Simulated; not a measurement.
Program: an electronic-structure code. Geometries: PBE0-D4/def2-TZVP. ΔE: electronic, gas phase. CBS: MP2 limit from def2 TZ/QZ plus the TZ coupled-cluster correction, frozen cores. Functionals use def2-TZVPP. For Se outer-core shells are correlated without core-valence functions, which leaves a few kJ/mol of doubt a bond. Scalar relativity is left out up to krypton. One conformer a species, not always the lowest. Close contacts that the SMILES don't draw, and that count in the energies: Al···F 2.08 Å in `C=C(F)[SiH2][O][AlH2]`.

Reaction (redistribution): `C=C(F)[SiH2][SeH]` + `CC(O)[O][AlH2]` → `C=C(F)[SiH2][O][AlH2]` + `CC(O)[SeH]`

`C=C(F)[SiH2][SeH]`:

Cartesian coordinates in Å:
```
C 1.706 -0.351 -0.439
C 0.787 0.409 0.137
F 1.039 1.719 0.339
Si -0.895 -0.183 0.712
Se -2.595 0.887 -0.353
H 2.663 0.051 -0.753
H 1.506 -1.401 -0.601
H -0.921 -1.648 0.482
H -1.100 0.142 2.144
H -2.189 0.375 -1.669
```

`CC(O)[O][AlH2]`:

Cartesian coordinates in Å:
```
C 1.651 -0.595 0.114
C 0.499 0.252 -0.364
O 0.310 1.279 0.583
O -0.645 -0.527 -0.504
Al -2.220 -0.277 0.075
H 1.423 -0.988 1.107
H 2.563 0.000 0.170
H 1.804 -1.430 -0.570
H 0.732 0.696 -1.343
H -0.247 1.961 0.197
H -2.746 1.192 0.355
H -3.125 -1.564 0.180
```

`C=C(F)[SiH2][O][AlH2]`:

Z-matrix (Å, degrees):
```
Si
O 1 1.608
C 1 1.904 2 101.3
Al 1 2.967 2 28.8 3 -1.1
H 1 1.484 2 114.5 3 116.5
H 1 1.484 2 114.3 3 -116.6
F 3 1.424 1 108.4 2 -1.9
C 3 1.314 1 136.4 2 177.8
H 4 1.582 1 118.1 2 -93.4
H 4 1.582 1 118.2 2 93.2
H 8 1.083 3 118.6 1 0.3
H 8 1.083 3 122.7 1 -179.8
```

`CC(O)[SeH]`:

Cartesian coordinates in Å:
```
C -0.882 -0.446 0.184
C 0.544 -0.173 -0.236
O 1.349 0.234 0.842
Se 0.666 1.184 -1.640
H -1.488 -0.765 -0.664
H -0.906 -1.242 0.938
H -1.331 0.449 0.620
H 0.969 -1.058 -0.729
H 1.185 -0.367 1.577
H -0.106 2.185 -0.892
```

Question: Is it downhill or uphill in electronic energy at CCSD(T)/CBS, and by how much? (Best estimate.)

Answer: the program gave: Downhill: ΔE = -69.6 kJ/mol.

Question: What do these levels give: r2SCAN-D4, ωB97X-V, ωB97M-V, PBE, r2SCAN, CCSD/def2-TZVPP, CCSD(T)/def2-TZVPP, HF/def2-QZVPP, SCS-MP2/def2-QZVPP, HF/CBS(def2), MP2/CBS(def2), CCSD/CBS(def2)? (An estimate is asked.)

Answer: The calculation gave: r2SCAN-D4 -60.0, ωB97X-V -60.0, ωB97M-V -63.5, PBE -44.0, r2SCAN -59.5, CCSD/def2-TZVPP -68.0, CCSD(T)/def2-TZVPP -68.6, HF/def2-QZVPP -60.2, SCS-MP2/def2-QZVPP -74.1, HF/CBS(def2) -60.6, MP2/CBS(def2) -72.2, CCSD/CBS(def2) -69.0 kJ/mol.

Largest T1 diagnostic among the species: 0.013.

The D4 term adds −4.5 kJ/mol with B3LYP and −2.1 kJ/mol with PBE0; it sums over pairs of atoms, weighted by their polarisabilities, and B3LYP, whose exchange is more repulsive, gets the larger term. In def2-TZVPP, CCSD(T) changes the Hartree–Fock value by −11.3 kJ/mol (the triples alone add −0.6 kJ/mol) and MP2 changes it by −13.9 kJ/mol. From PBE to PBE0 (25 % exact exchange), in def2-TZVPP and without D4, ΔE moves by −3.5 kJ/mol.

B3LYP here is the variant with VWN-RPA as its local correlation; programs differ in this.

Wall times of runs on species here (10 to 12 atoms): PBE0-D4/def2-TZVPP single point (4 runs), 2.2 to 4.7 s each; B97M-V/def2-TZVPP single point, 9 s; wB97X-V/def2-TZVPP single point (4 runs), 6.5 to 12 s each; MP2/def2-QZVPP single point (4 runs), 16 to 45 s each; PBE0-D4/def2-TZVP relaxation (4 runs), 23 to 56 s each; CCSD(T)/def2-TZVPP single point (4 runs), 1.8 to 6.3 min each. They ran on 4 threads of various AMD EPYC and Arm Neoverse processors. The hosts were shared with other jobs. The program was a development build.
